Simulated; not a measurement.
The same ligand exchange along the group B, Al, In.

Computed with an electronic-structure code on PBE0-D4/def2-TZVP structures; ΔE is electronic, products minus reactants. CCSD(T)/CBS is the MP2 limit (def2-TZVPP, def2-QZVPP) plus CCSD(T) − MP2 in def2-TZVPP, frozen cores. Functionals use def2-TZVPP. Elements past krypton have def2 core potentials. For In outer-core shells are correlated without core-valence functions, which leaves a few kJ/mol of doubt a bond. Each species was taken in one conformer, which may not be the lowest.

| reaction | MP2/CBS(def2) (kJ/mol) | r2SCAN-D4 (kJ/mol) | ωB97X-V (kJ/mol) | CCSD/CBS(def2) (kJ/mol) | CCSD(T)/CBS(def2) (kJ/mol) |
| --- | --- | --- | --- | --- | --- |
| `COB(O)O[SiH3]` + `O[Si](O)(F)O[SiH3]` → `O[Si](F)(O[SiH3])O[SiH3]` + `COB(O)O` | -27 | -26 | -27 | -29 | -27 |
| `C[O][Al]([OH])[O][SiH3]` + `O[Si](O)(F)O[SiH3]` → `O[Si](F)(O[SiH3])O[SiH3]` + `C[O][Al]([OH])[OH]` | 4 | 6 | 5 | 4 | 4 |
| `C[O][In]([OH])[O][SiH3]` + `O[Si](O)(F)O[SiH3]` → `O[Si](F)(O[SiH3])O[SiH3]` + `C[O][In]([OH])[OH]` | -1 | -2 | -2 | -2 | -1 |

Largest T1 diagnostic: 0.017, for `C[O][In]([OH])[OH]`.

Wall-clock times of runs on species here: PBE0-D4/def2-TZVP vibrational analysis (4 runs), 72 s to 3.5 min each. They ran on 2 to 4 threads of various AMD EPYC and Arm Neoverse processors, plus one NVIDIA H100 GPU for one of the runs. Shared hosts and GPUs; development build.
